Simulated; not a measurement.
CoCp(CO)2 (C₇H₅CoO₂) was relaxed with PBE-D4 (def2-SVP) in these states: neutral singlet, neutral triplet. The geometries follow in no particular order.

A:

```xyz
15

Co   -0.6861    0.0841   -0.1599
C     0.6740    0.0112    1.3915
C     1.0618    1.0792    0.4948
C     1.2784    0.4959   -0.7787
C     1.0604   -0.9397   -0.6639
C     0.7270   -1.2426    0.6859
H     0.4153    0.1355    2.4505
H     1.1376    2.1419    0.7513
H     1.5543    1.0255   -1.6984
H     1.1501   -1.6613   -1.4850
H     0.5122   -2.2330    1.1024
C    -2.0854    0.4870    0.7657
O    -3.0267    0.7564    1.3970
C    -1.5840   -0.0303   -1.6305
O    -2.1889   -0.1099   -2.6228
```

B:

Cartesian coordinates in Å:
```
Co 0.745 -0.360 -0.428
C -1.377 0.563 -0.554
C -0.637 1.170 0.513
C -0.350 0.156 1.485
C -0.813 -1.092 0.971
C -1.441 -0.838 -0.301
H -1.745 1.072 -1.454
H -0.399 2.237 0.607
H 0.184 0.305 2.432
H -0.736 -2.065 1.471
H -1.920 -1.587 -0.944
C 1.188 0.270 -2.075
O 1.557 0.776 -3.052
C 2.355 -0.381 0.412
O 3.389 -0.226 0.918
```

Q: Judge from the bond lengths which geometry belongs to which state (an estimate).

A: A is the neutral singlet (Co1–C2 2.064 Å, Co1–C4 2.100 Å, Co1–C3 2.115 Å); B is the neutral triplet (Co1–C2 2.317 Å, Co1–C4 2.264 Å, Co1–C3 2.266 Å).

At PBE0-D4/def2-TZVP a singlet lies 0.66 eV below the neutral triplet.

Cost: of two timed runs behind this (PBE-D4/def2-SVP relaxation; inputs of 15 atoms), the shorter took 15 s of wall time and the longer 89 s, on 4 threads of Arm Neoverse V2. Launch command: `dft run in.yaml --threads 4 --pin off --events-out ev --progress --plain --max-ram 4787MiB`. The hosts were shared, so the times are rough. The program was a development build.
